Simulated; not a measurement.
Reactions of `C[Si]O`.

Gas-phase electronic energies from the program, PBE0-D4/def2-TZVP geometries. CCSD(T)/CBS adds triple-zeta CCSD(T) − MP2 to the extrapolated MP2 energy (def2 sets, frozen cores). Small cases extrapolate CCSD(T) itself. Triplets are unrestricted, without spin–orbit coupling. One conformer a species, not always the lowest.

Problem. Order these by ΔE at CCSD(T)/CBS, lowest first. (An estimate is asked.)
A. `C[Si]O` + H₂ → `O[SiH]` + CH₄
B. `C[Si]O` + `O[SiH3]` → `O[Si]O[SiH3]` + CH₄
C. `C[Si]O` + `CNCO` → `C[SiH]` + `OCNCO`
D. `C[Si]O` → `[CH2]` (triplet) + `O[SiH]`
E. `C[Si]O` + HCl → `O[Si]Cl` + CH₄
F. `C[Si]O` + HCl → `C[Si]Cl` + H₂O
G. `C[Si]O` + `O=C(O)O` → `COC(=O)O` + `O[SiH]`
H. `C[Si]O` + `CCC=O` → `CC[Si]C` + `O=CO`

Solution. B (-42.7 kcal/mol), E (-38.8 kcal/mol), A (-4.4 kcal/mol), F (-1.0 kcal/mol), G (+21.8 kcal/mol), H (+26.1 kcal/mol), C (+46.1 kcal/mol), D (+115.5 kcal/mol).

Largest T1 diagnostic: 0.016, for `O=CO`.

Extrapolated directly: `C[Si]O` → `[CH2]` (triplet) + `O[SiH]`; `C[Si]O` + HCl → `O[Si]Cl` + CH₄; `C[Si]O` + H₂ → `O[SiH]` + CH₄.

Wall-clock times of runs on species here (2 to 12 atoms): PBE0-D4/def2-TZVP relaxation (19 runs), 0.15 to 68 s each; PBE0-D4/def2-TZVP vibrational analysis (18 runs), 0.15 s to 2.4 min each. They ran on 2 to 4 threads of various AMD EPYC and Arm Neoverse processors (where recorded). Some hosts were shared, and the program was a development build.
